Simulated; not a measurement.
# A basis-limit estimate, worked out

An elementary step of C₂H₁₀OSi, closed shell (C₂H₈OSi (C[SiH](C)O) + H₂ → C₂H₈Si (C[SiH2]C) + H₂O; bonds formed: Si1–H7, O2–H6; bonds broken: Si1–O2, H6–H7). “Start” is the structure reached by relaxing down from the saddle towards the reactants; PBE0-D4/def2-TZVP structures. The saddle:

```
atom    x (Å)    y (Å)    z (Å)
 Si1  -0.1548   0.2344  -0.0737
  O2   0.6150   1.8634   0.5529
  C3  -0.9560  -1.0203   1.0667
  C4   0.5187  -0.3551  -1.7114
  H5  -1.3586   1.0612  -0.4726
  H6   1.2742   1.0767   0.9515
  H7   1.3852  -0.0720   0.7456
  H8   0.0887   2.3914   1.1672
  H9  -1.1324  -0.5738   2.0503
 H10  -1.9279  -1.3265   0.6698
 H11  -0.3234  -1.8975   1.2123
 H12  -0.3002  -0.6299  -2.3818
 H13   1.0800   0.4533  -2.1883
 H14   1.1916  -1.2055  -1.5886
```

Computed with an electronic-structure code (basis: def2-TZVPP and def2-QZVPP); correlated methods freeze the cores.

Energies in eV:

| quantity | saddle | start |
| --- | --- | --- |
| Hartree–Fock, triple zeta (X = 3) | -12118.83980 | -12121.96296 |
| Hartree–Fock, quadruple zeta (X = 4) | -12119.30408 | -12122.43808 |
| MP2 correlation, X = 3 | -21.30034 | -20.69043 |
| MP2 correlation, X = 4 | -22.75916 | -22.14550 |
| CCSD(T) correlation, X = 3 | -23.43985 | -22.83254 |

(1) Work out the barrier at the basis limit: extrapolate Hartree–Fock as E(X) = E∞ + A exp(−7.88 √X) and the MP2 correlation as E(X) = E∞ + B X^−2.97 (the exponents that Neese and Valeev fitted for def2-TZVPP and QZVPP), then add CCSD(T) − MP2 in triple zeta.

No T1 diagnostic of these runs exceeds 0.011.

Answers

(1) Each step is linear, so take the differences first (saddle − start): Hartree–Fock 3.12316 (X = 3) and 3.13400 (X = 4); MP2 correlation -0.60991 and -0.61366; CCSD(T) correlation -0.60731.
Two points give E∞ = E(4) + w [E(4) − E(3)], with w = 1/(exp(7.88 (2 − √3)) − 1) = 0.1377 for Hartree–Fock and w = 1/((4/3)^2.97 − 1) = 0.7407 for the correlation.
Hartree–Fock: 3.13400 + 0.1377 × 0.01084 = 3.1355 eV.
MP2 correlation: -0.61366 + 0.7407 × (-0.00375) = -0.6164 eV.
CCSD(T) − MP2: -0.60731 − (-0.60991) = 0.0026 eV.
Sum: 3.1355 + (-0.6164) + 0.0026 = 2.5217 eV, or 58.15 kcal/mol. Plain CCSD(T) in triple zeta gives 2.5158 eV, so the larger basis shifts the result by 0.0059 eV.

For scale, one of the runs: CCSD(T)/def2-TZVPP, 275 basis functions, launched by `dft run in.yaml --threads 8 --pin off --events-out ev --progress --plain --max-ram 19148MiB`. The run took 24 s on 8 CPU threads of an Intel Xeon 6975P-C (shared host), with 8.4 GiB of host memory at its peak.
